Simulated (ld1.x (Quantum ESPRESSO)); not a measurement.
Pseudopotential generation for protactinium (Pa): ultrasoft, PBE, fully relativistic.

ld1.x (Quantum ESPRESSO) 7.5 input, shortened:

```
&input
   title='Pa', zed=91., rel=2, dft='PBE', iswitch=3,
   config='[Rn] 5f1.5 6d1.5 7s2 7p0', rel_dist='average'
 /
 &inputp
   pseudotype=3, tm=.true., lloc=-2, rcloc=3.25,
   nlcc=.true.,
   which_augfun='PSQ', rmatch_augfun_nc=.true.
 /
8
6S  1  0   2.00   0.00  2.30  2.90  0.0
7S  2  0   2.00   0.00  2.30  2.90  0.0
6P  2  1   6.00   0.00  2.85  3.10  0.0
7P  3  1   0.00   0.00  2.85  3.10  0.0
6D  3  2   1.50   0.00  3.95  4.20  0.0
6D  3  2   0.00   0.25  3.95  4.20  0.0
5F  4  3   1.50   0.00  1.85  2.00  0.0
5F  4  3   0.00   0.45  1.85  2.00  0.0
 &test
   configts(1)='5f1.5 6s2 6p6 6d1.5 7s2 7p0'
 /
```

Open shells are filled in proportion to 2j + 1 (rel_dist='average').

All-electron outer shells of the reference configuration (PBE, scalar-relativistic, ld1.x):

| shell | level (eV) | outermost node (bohr) | outermost maximum (bohr) |
| --- | --- | --- | --- |
| 5p | -199.03 | 0.41 | 0.71 |
| 5d | -95.10 | 0.43 | 0.81 |
| 6s | -46.98 | 0.80 | 1.39 |
| 6p | -23.38 | 0.91 | 1.65 |
| 7s | -4.34 | 1.78 | 3.50 |
| 5f | -3.69 | 0.45 | 1.11 |
| 6d | -2.73 | 1.10 | 2.40 |
| 7p | -1.20 | 2.24 | 4.90 |

(1) Does the generator finish with these settings?

## Answers

(1) No. ld1.x (Quantum ESPRESSO) 7.5 stopped with "find_q: problem finding q": no Bessel wave vectors were found that match the logarithmic derivative at the chosen radius.

Run time: the run behind this lasted 0.79 s of wall time on one thread (processor not recorded).
